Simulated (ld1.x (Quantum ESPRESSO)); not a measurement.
**Pseudopotential generation for Pu: TM semilocal, LDA (PZ), scalar-relativistic.**

ld1.x (Quantum ESPRESSO) 7.5 was run on this input:

```
&input
   title='Pu', zed=94., rel=1, dft='PZ', iswitch=3,
   config='[Rn] 5f6 6d0 7s2 7p0',
   nld=4, rlderiv=4.50, eminld=-6.0, emaxld=5.0, deld=0.02
 /
 &inputp
   pseudotype=1, tm=.true., lloc=1,
   nlcc=.false.,
   file_pseudopw='Pu.pp', file_wfcaegen='ae.wfc', file_wfcncgen='nc.wfc'
 /
4
6S  1  0   2.00   0.00  1.40  1.40  0.0
6D  3  2   0.00   0.00  4.15  4.15  0.0
5F  4  3   6.00   0.00  1.00  1.00  0.0
6P  2  1   6.00   0.00  2.05  2.05  0.0
 &test
   configts(1)='5f6 6s2 6p6 6d0 7s2 7p0'
 /
```

Command:

```bash
ld1.x < Pu.in > Pu.out
```

The program printed (shortened: banner, matrices, multipoles, cross overlaps and the repeated all-electron block are left out):

```
Program LD1 v.7.5
     --------------------------- All-electron run ----------------------------

     Pu
     scalar relativistic calculation

     atomic number is 94.00
     dft =PZ   lsd =0 sic =0 latt =0  beta=0.20 tr2=1.0E-14
     Exchange-correlation= PZ
                           (   1   1   0   0   0   0   0)
     mesh =1293 r(mesh) = 100.15362 a.u. xmin = -7.00 dx = 0.01250
     1 Ry =  13.60569312 eV, c = 137.03599908

     n l     nl                  e(Ry)          e(Ha)          e(eV)
     1 0     1S 1( 2.00)     -8990.3651     -4495.1826   -122320.1489
     2 0     2S 1( 2.00)     -1694.8503      -847.4251    -23059.6128
     2 1     2P 1( 6.00)     -1396.4744      -698.2372    -19000.0019
     3 0     3S 1( 2.00)      -430.7724      -215.3862     -5860.9567
     3 1     3P 1( 6.00)      -348.4529      -174.2264     -4740.9432
     4 0     4S 1( 2.00)      -110.9966       -55.4983     -1510.1850
     4 1     4P 1( 6.00)       -84.1463       -42.0732     -1144.8692
     3 2     3D 1(10.00)      -279.6276      -139.8138     -3804.5277
     5 0     5S 1( 2.00)       -24.8072       -12.4036      -337.5192
     5 1     5P 1( 6.00)       -16.3889        -8.1944      -222.9818
     4 2     4D 1(10.00)       -58.0364       -29.0182      -789.6258
     6 0     6S 1( 2.00)        -3.6199        -1.8100       -49.2515
     5 2     5D 1(10.00)        -7.7915        -3.8957      -106.0082
     4 3     4F 1(14.00)       -30.6369       -15.3184      -416.8360
     6 1     6P 1( 6.00)        -1.6564        -0.8282       -22.5365
     5 3     5F 1( 6.00)        -0.1562        -0.0781        -2.1246
     6 2     6D 1( 0.00)        -0.1095        -0.0547        -1.4895
     7 0     7S 1( 2.00)        -0.2971        -0.1486        -4.0427
     7 1     7P 1( 0.00)        -0.0755        -0.0378        -1.0275

     final scf error:  1.3E-15 reached in  39 iterations

     Etot =  -59112.913986 Ry,  -29556.456993 Ha, -804272.167293 eV

     Ekin =   70269.775902 Ry,   35134.887951 Ha,  956069.006748 eV
     Encl = -150376.887455 Ry,  -75188.443727 Ha,-2045981.783501 eV
     Eh   =   21947.045139 Ry,   10973.522569 Ha,  298604.761113 eV
     Exc  =    -952.847572 Ry,    -476.423786 Ha,  -12964.151652 eV

     normalization and overlap integrals

     s(1S/1S) =  1.000000  <r> =   0.0132  <r2> =    0.0002  r(max) =   0.0078
     s(2S/2S) =  1.000000  <r> =   0.0554  <r2> =    0.0037  r(max) =   0.0465
     s(2P/2P) =  1.000000  <r> =   0.0520  <r2> =    0.0033  r(max) =   0.0400
     s(3S/3S) =  1.000000  <r> =   0.1431  <r2> =    0.0235  r(max) =   0.1329
     s(3P/3P) =  1.000000  <r> =   0.1480  <r2> =    0.0254  r(max) =   0.1362
     s(4S/4S) =  1.000000  <r> =   0.3093  <r2> =    0.1079  r(max) =   0.2957
     s(4P/4P) =  1.000000  <r> =   0.3343  <r2> =    0.1268  r(max) =   0.3148
     s(3D/3D) =  1.000000  <r> =   0.1347  <r2> =    0.0212  r(max) =   0.1115
     s(5S/5S) =  1.000000  <r> =   0.6385  <r2> =    0.4557  r(max) =   0.6106
     s(5P/5P) =  1.000000  <r> =   0.7207  <r2> =    0.5830  r(max) =   0.6748
     s(4D/4D) =  1.000000  <r> =   0.3464  <r2> =    0.1380  r(max) =   0.3188
     s(6S/6S) =  1.000000  <r> =   1.4145  <r2> =    2.2376  r(max) =   1.2927
     s(5D/5D) =  1.000000  <r> =   0.8434  <r2> =    0.8081  r(max) =   0.7647
     s(4F/4F) =  1.000000  <r> =   0.3405  <r2> =    0.1354  r(max) =   0.2744
     s(6P/6P) =  1.000000  <r> =   1.7790  <r2> =    3.5760  r(max) =   1.5593
     s(5F/5F) =  1.000000  <r> =   1.4429  <r2> =    2.7307  r(max) =   0.9942
     s(6D/6D) =  1.000000  <r> =   3.6167  <r2> =   16.1499  r(max) =   2.4762
     s(7S/7S) =  1.000000  <r> =   4.0758  <r2> =   18.8444  r(max) =   3.4271
     s(7P/7P) =  1.000000  <r> =   6.2244  <r2> =   44.5679  r(max) =   5.1126

     ------------------------ End of All-electron run ------------------------

     --------------------- Generating NC pseudopotential ---------------------

      Generating local pot.: lloc=1, matching radius rcloc =   2.0500

      Wfc   6S  rcut= 1.393  Using Troullier-Martins method

      Wfc   6D  rcut= 4.186  Using Troullier-Martins method

      Wfc   5F  rcut= 1.007  Using Troullier-Martins method

     ------------------- End of pseudopotential generation -------------------

     Computing logarithmic derivative in   4.48382

       Warning: n=3, l=1 expected 1 nodes, found 0
       Setting wfc to zero for this iteration
       (This warning will only be printed once per wavefunction)

     Computing logarithmic derivative in   4.48382
     Computing the partial wave expansion
     R is outside the sphere for l=    0 j= 0.00
       no projector for channel:   1
     R is outside the sphere for l=    2 j= 0.00
     R is outside the sphere for l=    3 j= 0.00

     ---------------------- Testing the pseudopotential ----------------------

     Pu
     scalar relativistic calculation

     atomic number is 94.00   valence charge is 16.00
     dft =PZ   lsd =0 sic =0 latt =0  beta=0.20 tr2=1.0E-14
     mesh =1293 r(mesh) = 100.15362 xmin = -7.00 dx = 0.01250

     n l     nl             e AE (Ry)        e PS (Ry)    De AE-PS (Ry)
     4 3     5F   1( 6.00)       -0.15615       -0.15583       -0.00033
     1 0     6S   1( 2.00)       -3.61991       -3.61996        0.00005
     2 1     6P   1( 6.00)       -1.65640       -1.65641        0.00001
     3 2     6D   1( 0.00)       -0.10948       -0.10948        0.00000
     2 0     7S   1( 2.00)       -0.29713       -0.30124        0.00411
     3 1     7P   1( 0.00)       -0.07552       -0.07552        0.00000

     eps = 7.5E-16  iter = 25

     Etot =  -59112.913986 Ry,  -29556.456993 Ha, -804272.167293 eV
     Etotps =  -142.024016 Ry,     -71.012008 Ha,   -1932.335182 eV

     Ekin =      89.755785 Ry,      44.877893 Ha,    1221.189668 eV
     Encl =    -286.717533 Ry,    -143.358766 Ha,   -3900.990765 eV
     Ehrt =     128.181685 Ry,      64.090843 Ha,    1744.000671 eV
     Ecxc =     -15.726957 Ry,      -7.863479 Ha,    -213.976152 eV
     Epseu=     -57.516997 Ry,     -28.758498 Ha,    -782.558604 eV

     ---------------------- End of pseudopotential test ----------------------
```

Generation and configuration tests took about 11 s on one core of a shared server CPU.

Transferability test of the new file with ld1.x, input:

```
&input
   title='Pu', zed=94., rel=1, dft='PZ', iswitch=2,
   config='[Rn] 5f6 6d0 7s2 7p0'
 /
 &test
   file_pseudo='Pu.pp', nconf=10,
   configts(1)='5f6 6s2 6p6 6d0 7s2 7p0',
   configts(2)='5f6 6s2 6p6 6d0 7s1 7p0',
   configts(3)='5f6 6s2 6p6 6d0 7s0 7p0',
   configts(4)='5f5 6s2 6p6 6d0 7s0 7p0',
   configts(5)='5f6 6s2 6p6 6d0 7s1.5 7p0',
   configts(6)='5f6 6s2 6p6 6d0 7s1 7p1',
   configts(7)='5f5 6s2 6p6 6d0 7s2 7p0',
   configts(8)='5f5 6s2 6p6 6d1 7s1 7p0',
   configts(9)='5f6 6s2 6p6 6d0 7s2 7p0', lsdts(9)=1,
   configts(10)='5f6 6s2 6p6 6d0 7s1 7p0', lsdts(10)=1
 /
```

```bash
ld1.x < Pu.test.in > Pu.test.out
```

Pseudopotential blocks of its output, shortened (energy terms left out; the distinct warnings before each block abridged to one line each):

```
     Warning: n=3, l=1 expected 1 nodes, found 0
     ---------------------- Testing the pseudopotential ----------------------

     n l     nl             e AE (Ry)        e PS (Ry)    De AE-PS (Ry)
     4 3     5F   1( 6.00)       -0.15615       -0.15583       -0.00033
     1 0     6S   1( 2.00)       -3.61991       -3.61996        0.00005
     2 1     6P   1( 6.00)       -1.65640       -1.65641        0.00001
     3 2     6D   1( 0.00)       -0.10948       -0.10948        0.00000
     2 0     7S   1( 2.00)       -0.29713       -0.30124        0.00411
     3 1     7P   1( 0.00)       -0.07552       -0.07552        0.00000

     eps = 4.9E-15  iter = 16

     Etot =  -59112.913986 Ry,  -29556.456993 Ha, -804272.167293 eV
     Etotps =  -142.024013 Ry,     -71.012007 Ha,   -1932.335141 eV

     ---------------------- End of pseudopotential test ----------------------

          ---------------------- Testing the pseudopotential ----------------------

     n l     nl             e AE (Ry)        e PS (Ry)    De AE-PS (Ry)
     4 3     5F   1( 6.00)       -0.61279       -0.61544        0.00265
     1 0     6S   1( 2.00)       -4.08143       -4.08467        0.00324
     2 1     6P   1( 6.00)       -2.11786       -2.12091        0.00305
     3 2     6D   1( 0.00)       -0.51966       -0.52157        0.00191
     2 0     7S   1( 1.00)       -0.67808       -0.68501        0.00693  !
     3 1     7P   1( 0.00)       -0.38256       -0.38256        0.00000

     eps = 6.3E-15  iter = 10

     Etot =  -59112.430657 Ry,  -29556.215329 Ha, -804265.591274 eV
     Etotps =  -141.534770 Ry,     -70.767385 Ha,   -1925.678650 eV
     dEtot_ae =       0.483328 Ry
     dEtot_ps =       0.489243 Ry,   Delta E=      -0.005915 Ry

     ---------------------- End of pseudopotential test ----------------------

          ---------------------- Testing the pseudopotential ----------------------

     n l     nl             e AE (Ry)        e PS (Ry)    De AE-PS (Ry)
     4 3     5F   1( 6.00)       -1.13549       -1.14210        0.00661  !
     1 0     6S   1( 2.00)       -4.61118       -4.61853        0.00735  !
     2 1     6P   1( 6.00)       -2.64427       -2.65106        0.00679  !
     3 2     6D   1( 0.00)       -0.98139       -0.98537        0.00398
     2 0     7S   1( 0.00)       -1.08289       -1.09389        0.01101  !
     3 1     7P   1( 0.00)       -0.70719       -0.70719        0.00000

     eps = 1.2E-15  iter = 12

     Etot =  -59111.549926 Ry,  -29555.774963 Ha, -804253.608311 eV
     Etotps =  -140.644673 Ry,     -70.322337 Ha,   -1913.568264 eV
     dEtot_ae =       1.364060 Ry
     dEtot_ps =       1.379340 Ry,   Delta E=      -0.015280 Ry

     ---------------------- End of pseudopotential test ----------------------

          ---------------------- Testing the pseudopotential ----------------------

     n l     nl             e AE (Ry)        e PS (Ry)    De AE-PS (Ry)
     4 3     5F   1( 5.00)       -2.10110       -2.10896        0.00787  !
     1 0     6S   1( 2.00)       -5.56440       -5.56996        0.00556  !
     2 1     6P   1( 6.00)       -3.52526       -3.53063        0.00537  !
     3 2     6D   1( 0.00)       -1.68916       -1.68513       -0.00404
     2 0     7S   1( 0.00)       -1.66861       -1.68527        0.01666  !
     3 1     7P   1( 0.00)       -1.18990       -1.18990        0.00000

     eps = 1.3E-15  iter = 10

     Etot =  -59109.940121 Ry,  -29554.970060 Ha, -804231.705798 eV
     Etotps =  -139.030605 Ry,     -69.515303 Ha,   -1891.607748 eV
     dEtot_ae =       2.973865 Ry
     dEtot_ps =       2.993408 Ry,   Delta E=      -0.019543 Ry

     ---------------------- End of pseudopotential test ----------------------

          ---------------------- Testing the pseudopotential ----------------------

     n l     nl             e AE (Ry)        e PS (Ry)    De AE-PS (Ry)
     4 3     5F   1( 6.00)       -0.37468       -0.37574        0.00106
     1 0     6S   1( 2.00)       -3.84064       -3.84219        0.00155
     2 1     6P   1( 6.00)       -1.87747       -1.87893        0.00146
     3 2     6D   1( 0.00)       -0.30586       -0.30679        0.00093
     2 0     7S   1( 1.50)       -0.48187       -0.48731        0.00544  !
     3 1     7P   1( 0.00)       -0.22247       -0.22247        0.00000

     eps = 2.1E-17  iter = 12

     Etot =  -59112.719994 Ry,  -29556.359997 Ha, -804269.527903 eV
     Etotps =  -141.827446 Ry,     -70.913723 Ha,   -1929.660701 eV
     dEtot_ae =       0.193992 Ry
     dEtot_ps =       0.196568 Ry,   Delta E=      -0.002576 Ry

     ---------------------- End of pseudopotential test ----------------------

          Warning: convergence not achieved
     Warning: n=1, l=0 expected 0 nodes, found 1
     Warning: n=2, l=0 expected 1 nodes, found 0
     Warning: n=2, l=1 expected 0 nodes, found 1
     ---------------------- Testing the pseudopotential ----------------------

     n l     nl             e AE (Ry)        e PS (Ry)    De AE-PS (Ry)
     4 3     5F   1( 6.00)       -0.26765       -0.00536       -0.26229  !
     1 0     6S   1( 2.00)       -3.73484       -0.00000       -3.73484  !
     2 1     6P   1( 6.00)       -1.77086       -0.00000       -1.77086  !
     3 2     6D   1( 0.00)       -0.19480       -0.19480        0.00000
     2 0     7S   1( 1.00)       -0.36896       -0.00000       -0.36896  !
     3 1     7P   1( 1.00)       -0.12883       -0.00868       -0.12015  !

     eps = 7.0E-07  iter =201

     Etot =  -59112.684153 Ry,  -29556.342077 Ha, -804269.040263 eV
     Etotps =   -50.196413 Ry,     -25.098207 Ha,    -682.956998 eV
     dEtot_ae =       0.229832 Ry
     dEtot_ps =      91.827600 Ry,   Delta E=     -91.597767 Ry

     ---------------------- End of pseudopotential test ----------------------

          ---------------------- Testing the pseudopotential ----------------------

     n l     nl             e AE (Ry)        e PS (Ry)    De AE-PS (Ry)
     4 3     5F   1( 5.00)       -0.95006       -0.94813       -0.00193
     1 0     6S   1( 2.00)       -4.40640       -4.40262       -0.00379
     2 1     6P   1( 6.00)       -2.38319       -2.38016       -0.00303
     3 2     6D   1( 0.00)       -0.66052       -0.65480       -0.00571  !
     2 0     7S   1( 2.00)       -0.77046       -0.77766        0.00721  !
     3 1     7P   1( 0.00)       -0.43677       -0.43677        0.00000

     eps = 1.3E-15  iter = 12

     Etot =  -59112.374925 Ry,  -29556.187462 Ha, -804264.833000 eV
     Etotps =  -141.489084 Ry,     -70.744542 Ha,   -1925.057061 eV
     dEtot_ae =       0.539061 Ry
     dEtot_ps =       0.534929 Ry,   Delta E=       0.004132 Ry

     ---------------------- End of pseudopotential test ----------------------

          ---------------------- Testing the pseudopotential ----------------------

     n l     nl             e AE (Ry)        e PS (Ry)    De AE-PS (Ry)
     4 3     5F   1( 5.00)       -0.85291       -0.86255        0.00964  !
     1 0     6S   1( 2.00)       -4.30534       -4.31094        0.00560  !
     2 1     6P   1( 6.00)       -2.28975       -2.29415        0.00440
     3 2     6D   1( 1.00)       -0.59812       -0.59704       -0.00107
     2 0     7S   1( 1.00)       -0.72671       -0.73620        0.00949  !
     3 1     7P   1( 0.00)       -0.40903       -0.40903        0.00000

     eps = 3.4E-15  iter = 12

     Etot =  -59112.255587 Ry,  -29556.127793 Ha, -804263.209321 eV
     Etotps =  -141.357850 Ry,     -70.678925 Ha,   -1923.271522 eV
     dEtot_ae =       0.658399 Ry
     dEtot_ps =       0.666164 Ry,   Delta E=      -0.007765 Ry

     ---------------------- End of pseudopotential test ----------------------

          ---------------------- Testing the pseudopotential ----------------------

     n l     nl             e AE (Ry)        e PS (Ry)    De AE-PS (Ry)
     4 3     5F   1( 6.00)       -0.21864       -0.26308        0.04444  !
     1 0     6S   1( 1.00)       -3.68743       -3.71028        0.02285  !
     2 1     6P   1( 3.00)       -1.70952       -1.71760        0.00809  !
     3 2     6D   1( 0.00)       -0.12769       -0.12586       -0.00183
     2 0     7S   1( 1.00)       -0.30747       -0.31327        0.00580  !
     3 1     7P   1( 0.00)       -0.07891       -0.07891        0.00000
     4 3     5F   2( 0.00)       -0.02179       -0.00654       -0.01525  !
     1 0     6S   2( 1.00)       -3.47875       -3.35443       -0.12432  !
     2 1     6P   2( 3.00)       -1.54968       -1.48834       -0.06134  !
     3 2     6D   2( 0.00)       -0.07851       -0.07608       -0.00243
     2 0     7S   2( 1.00)       -0.27839       -0.27346       -0.00493
     3 1     7P   2( 0.00)       -0.07026       -0.07026        0.00000

     eps = 6.5E-15  iter = 17

     Etot =  -59113.211673 Ry,  -29556.605837 Ha, -804276.217542 eV
     Etotps =  -142.655248 Ry,     -71.327624 Ha,   -1940.923532 eV
     dEtot_ae =      -0.297688 Ry
     dEtot_ps =      -0.631235 Ry,   Delta E=       0.333547 Ry

     ---------------------- End of pseudopotential test ----------------------

          ---------------------- Testing the pseudopotential ----------------------

     n l     nl             e AE (Ry)        e PS (Ry)    De AE-PS (Ry)
     4 3     5F   1( 6.00)       -0.67969       -0.72466        0.04497  !
     1 0     6S   1( 1.00)       -4.15108       -4.17371        0.02263  !
     2 1     6P   1( 3.00)       -2.17352       -2.18066        0.00714  !
     3 2     6D   1( 0.00)       -0.55263       -0.54863       -0.00400
     2 0     7S   1( 1.00)       -0.70550       -0.71129        0.00579  !
     3 1     7P   1( 0.00)       -0.39964       -0.39964        0.00000
     4 3     5F   2( 0.00)       -0.47150       -0.28545       -0.18606  !
     1 0     6S   2( 1.00)       -3.93773       -3.81046       -0.12727  !
     2 1     6P   2( 3.00)       -2.00343       -1.93975       -0.06368  !
     3 2     6D   2( 0.00)       -0.45030       -0.44479       -0.00552  !
     2 0     7S   2( 0.00)       -0.61742       -0.61045       -0.00697  !
     3 1     7P   2( 0.00)       -0.33878       -0.33878        0.00000

     eps = 2.1E-15  iter = 17

     Etot =  -59112.762695 Ry,  -29556.381348 Ha, -804270.108883 eV
     Etotps =  -142.212217 Ry,     -71.106108 Ha,   -1934.895780 eV
     dEtot_ae =       0.151290 Ry
     dEtot_ps =      -0.188203 Ry,   Delta E=       0.339494 Ry

     ---------------------- End of pseudopotential test ----------------------
```
